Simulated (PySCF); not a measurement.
Can point charges reproduce the dipole moment of `CO[Si]1(N)CCC1`?

Coordinates (GFN2-xTB, Å) and charges (e) from the PBE0/pcSseg-1 density (PySCF):

```csv
atom,x,y,z,Mulliken,IAO,Hirshfeld,ESP-fitted
C1,2.721,0.662,-0.601,-0.0063,-0.1963,-0.0345,-0.0443
O2,1.454,0.365,-1.109,-0.6297,-0.6269,-0.2269,-0.4915
Si3,0.056,0.287,-0.288,+1.1696,+1.3430,+0.4646,+1.0639
N4,-0.014,1.587,0.852,-0.6315,-0.8477,-0.3191,-1.1516
C5,-1.383,-0.140,-1.457,-0.5578,-0.6003,-0.1827,-0.6400
C6,-1.854,-1.238,-0.484,-0.2255,-0.2492,-0.0749,+0.1893
C7,-0.638,-1.325,0.459,-0.5727,-0.5987,-0.1801,-0.4489
H8,2.671,1.479,0.120,+0.0905,+0.1276,+0.0379,+0.0795
H9,3.146,-0.213,-0.106,+0.1030,+0.1347,+0.0433,+0.0699
H10,3.359,0.950,-1.437,+0.1156,+0.1504,+0.0469,+0.0920
H11,0.298,2.497,0.552,+0.1894,+0.2583,+0.1139,+0.4048
H12,-0.830,1.681,1.434,+0.1946,+0.2678,+0.1197,+0.4258
H13,-1.087,-0.551,-2.419,+0.1366,+0.1507,+0.0352,+0.1532
H14,-2.136,0.620,-1.647,+0.1267,+0.1372,+0.0257,+0.1155
H15,-2.087,-2.181,-0.977,+0.1236,+0.1348,+0.0355,-0.0010
H16,-2.739,-0.913,0.061,+0.1120,+0.1297,+0.0338,+0.0043
H17,-0.041,-2.212,0.257,+0.1354,+0.1464,+0.0335,+0.1000
H18,-0.905,-1.349,1.513,+0.1264,+0.1387,+0.0280,+0.0788
```

Problem. Form Σ q r in debye for every column and set it beside the full dipole.

Solution. The full density gives (0.34, 1.42, 0.96) D, 1.74 D in size; dipole vectors point from the negative to the positive end.

```csv
scheme,μx,μy,μz,size (D),share of the full size (%),angle to the full dipole (°)
Mulliken,2.12,1.92,1.33,3.15,181,31
IAO,1.03,1.66,1.29,2.34,134,15
Hirshfeld,0.75,1.11,0.69,1.51,87,18
ESP-fitted,0.34,1.41,1.00,1.76,101,1
```

Problem. Which set comes closest?

Solution. Length of the difference vector: ESP-fitted 0.04 D, Hirshfeld 0.57 D, IAO 0.80 D, Mulliken 1.88 D. Closest: ESP-fitted. 

Problem. What is left for the Hirshfeld atoms' own dipoles?

Solution. The Hirshfeld atoms' densities add up to the full density, so μ = Σ q r + Σ (atomic dipoles). The atomic dipoles sum to (0.34, 1.42, 0.96) − (0.75, 1.11, 0.69) = (-0.41, 0.31, 0.27) D, 0.57 D in size.

Problem. With the origin at the mean of the coordinates, (0.000, 0.000, -0.293) Å, which are the largest single terms, by size, of the Mulliken dipole along the direction of the full one?

Solution. N4 -5.81, C5 +2.75, H11 +2.32, C7 +2.17, H12 +2.01 D; all 18 atoms together +2.71 D. The single terms depend on the origin, their sum doesn't.

Problem. Give the size of the full dipole in other units.

Solution. 1.74 D = 0.686 au = 0.363 e·Å = 5.81 × 10⁻³⁰ C·m.

One conformer (not necessarily the lowest) at the GFN2-xTB geometry, without solvent, vibrations or thermal averaging.

Conformer computed: `[CH3:1][O:2][Si:3]1([NH2:4])[CH2:5][CH2:6][CH2:7]1`: C1–O2–Si3–N4 41°, H–N4–Si3–O2 42°, H–N4–Si3–O2 179°.

The PBE0/pcSseg-1 NMR shielding run behind this (18 atoms in its input) took 51 s on one thread of Arm Neoverse N1, with a peak memory of 0.82 GiB. The host was shared, so the time is rough.
